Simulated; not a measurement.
Results of a calculation; reference values are marked as such.
All-electron atom: neutral berkelium in [Rn] 5f9 6d0.5 7s1.5 (fractional occupations, a model configuration). Code: a radial shooting solver on a logarithmic mesh with Libxc functionals. Model: Dirac Kohn-Sham, PBE, spin-unpolarised, spherical densities, finite nucleus; open shells are shared between the two j in proportion to 2j + 1; Fermi nuclear charge, rms radius 5.82 fm (estimated from 0.836 A^(1/3) + 0.57 fm).

Normalised radial functions P(r) = r R(r) (large component), r in bohr:

r	5f5/2	6d5/2
0.0008483	0.0000	0.0000
0.001178	0.0000	0.0000
0.001635	0.0000	0.0000
0.002269	0.0000	0.0000
0.00315	0.0000	0.0001
0.004373	0.0000	0.0002
0.006071	0.0000	0.0005
0.008428	0.0001	0.0013
0.0117	0.0004	0.0031
0.01624	0.0011	0.0069
0.02255	0.0034	0.0148
0.0313	0.0098	0.0292
0.0438	0.0274	0.0522
0.0608	0.0684	0.0780
0.0844	0.1519	0.0889
0.1172	0.2887	0.0558
0.1626	0.4429	-0.0315
0.2258	0.4965	-0.1160
0.3134	0.2957	-0.0904
0.4351	-0.1816	0.0648
0.604	-0.7098	0.1901
0.8384	-0.9685	0.1095
1.164	-0.8726	-0.1385
1.616	-0.5993	-0.3729
2.261	-0.3292	-0.4833
3.139	-0.1546	-0.4745
4.357	-0.0619	-0.4003
6.048	-0.0197	-0.2867
8.396	-0.0045	-0.1696
11.66	-0.0006	-0.0770
16.18	0.0000	-0.0245

5f5/2: eigenvalue -4.161 eV, 1 radial node at r = 0.390 bohr, <r> = 1.23 bohr, 90 % of the charge inside 2.00 bohr. 6d5/2: eigenvalue -0.761 eV, 3 radial nodes at r = 0.147, 0.386, 0.982 bohr, <r> = 4.23 bohr, 90 % of the charge inside 7.31 bohr.

Timing: the calculation behind this needed 0.22 s on one thread (processor not recorded).
